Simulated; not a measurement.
A set of 12 reactions (substitution), with CCSD(T)/CBS values in kJ/mol:

| reaction | ΔE |
| --- | --- |
| `C[CH](C)[Mg][F]` + `C/N=C/[SeH]` → `C/N=C\[Se]C` + `C[CH2][Mg][F]` | -21.2 |
| `CC(N)=O` + `[O]=[W](=[O])([OH])[F]` → `C[O][W](=[O])(=[O])[F]` + `NC=O` | 67.6 |
| `FC([SiH3])Br` + CH₃SH → `CSC(F)[SiH3]` + HBr | -22.8 |
| `SC[TeH]` + NH₃ → `NC[TeH]` + H₂S | 29.4 |
| `C#CCCl` + H₂Te → `ClC[TeH]` + `C#C` | 12.0 |
| `N#CC1=CCCC1` + `BO` → `BOC#N` + `C1=CCCC1` | 117.3 |
| `O/C(F)=[CH]\[GeH3]` + HBr → `O/C(F)=C\Br` + GeH₄ | 55.7 |
| `OC(O)(O)I` + HCl → `OC(O)(O)Cl` + HI | 5.0 |
| `C=C(F)BO` + H–F → `C=C(F)F` + `BO` | 96.7 |
| `C[S][GeH2][SiH3]` + `OCS` → `CSCO` + `[SiH3][GeH2][SH]` | -22.1 |
| `COCC=S` + H₂S → `S=CS` + `COC` | -8.0 |
| `C#CC#N` + NH₃ → `N#CN` + `C#C` | 38.5 |

Isolated molecules relaxed with PBE0-D4/def2-TZVP; ΔE leaves out vibrations. CBS: MP2 limit from def2 TZ/QZ plus the TZ coupled-cluster correction, frozen cores. This one scheme is used for every species. Double bonds are as drawn, so ΔE can hold a change between cis and trans. DFT in def2-TZVPP. B3LYP here is the variant with VWN-RPA as its local correlation; programs differ in this. Elements past krypton have def2 core potentials. For Br, Ge, I, Mg, Se, Te, W outer-core shells are correlated without core-valence functions, which leaves a few kJ/mol of doubt a bond. Scalar relativity is left out up to krypton. One conformer a species, not always the lowest.

(1) Give the mean, mean absolute and largest difference (level minus CCSD(T)/CBS, kJ/mol) for: PBE-D4, PBE0-D4, B3LYP-D4, r2SCAN, PBE0, B3LYP, HF/def2-TZVPP, MP2/def2-TZVPP, SCS-MP2/def2-TZVPP, CCSD(T)/def2-TZVPP, HF/def2-QZVPP, MP2/def2-QZVPP, MP2/CBS(def2), CCSD/CBS(def2). (Best estimate.)

The largest T1 diagnostic in the set is 0.023, for `[O]=[W](=[O])([OH])[F]` (customary mark 0.02).

CCSD(T)/CBS is a level of theory with its own doubt, and the functionals carry their triple-zeta basis error, so these figures describe this set and don't rank the functionals.

Answers

(1) The program gave:
| level | mean | mean absolute | largest |
| --- | --- | --- | --- |
| PBE-D4 | -3.3 | 6.9 | -19.2 |
| PBE0-D4 | -2.7 | 5.4 | 14.8 |
| B3LYP-D4 | -3.0 | 5.4 | -13.9 |
| r2SCAN | -3.2 | 6.1 | -18.7 |
| PBE0 | -3.4 | 6.7 | -17.4 |
| B3LYP | -4.1 | 7.8 | -20.0 |
| HF/def2-TZVPP | -5.4 | 12.7 | -28.3 |
| MP2/def2-TZVPP | 0.9 | 2.8 | 7.8 |
| SCS-MP2/def2-TZVPP | -0.8 | 3.2 | -9.0 |
| CCSD(T)/def2-TZVPP | -1.1 | 3.3 | -8.0 |
| HF/def2-QZVPP | -5.5 | 12.5 | -28.0 |
| MP2/def2-QZVPP | 1.5 | 3.3 | 8.6 |
| MP2/CBS(def2) | 1.9 | 4.6 | 8.8 |
| CCSD/CBS(def2) | -0.3 | 2.3 | -5.0 |

Wall-clock times of runs on species here (2 to 14 atoms): PBE-D4/def2-TZVPP single point (43 runs), 0.2 to 4.2 s each on 2 to 4 threads, plus one NVIDIA H100 GPU for one of the runs; B3LYP-D4/def2-TZVPP single point (43 runs), 0.25 to 8.5 s each on 2 to 4 threads, plus one NVIDIA H100 GPU for one of the runs; PBE0-D4/def2-TZVP relaxation (43 runs), 0.6 s to 1.9 min each on 2 to 4 threads, plus one NVIDIA H100 GPU for one of the runs; PBE0-D4/def2-TZVP vibrational analysis (37 runs), 1.2 s to 4.5 min each on 2 to 4 threads, plus one NVIDIA H100 GPU for one of the runs. They ran on various AMD EPYC, Arm Neoverse and Intel Xeon processors (where recorded). Some hosts and some GPUs were shared with other jobs. The program was a development build.
